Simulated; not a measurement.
The numbers below are computed, except where a source is named.
Species: Pa4+. Configuration: [Rn] 5f1. Code: a radial shooting solver on a logarithmic mesh with Libxc functionals. Model: Dirac Kohn-Sham, Slater X-alpha with alpha = 0.722, spin-unpolarised, spherical densities, point nucleus; open shells fill j = l - 1/2 first.

X-ray form factor f0, the Fourier transform of the density (f0(0) = 87):

sin(theta)/lambda (1/angstrom)  f0 (electrons)
0.05                                    86.146
0.1                                     83.750
0.15                                    80.242
0.2                                     76.148
0.25                                    71.930
0.3                                     67.892
0.4                                     60.791
0.5                                     54.882
0.6                                     49.791
0.8                                     41.396
1                                       34.966
1.25                                    28.791
1.5                                     23.938
2                                       17.469

Run time: the run behind this took 0.22 s of wall time on one thread (processor not recorded).
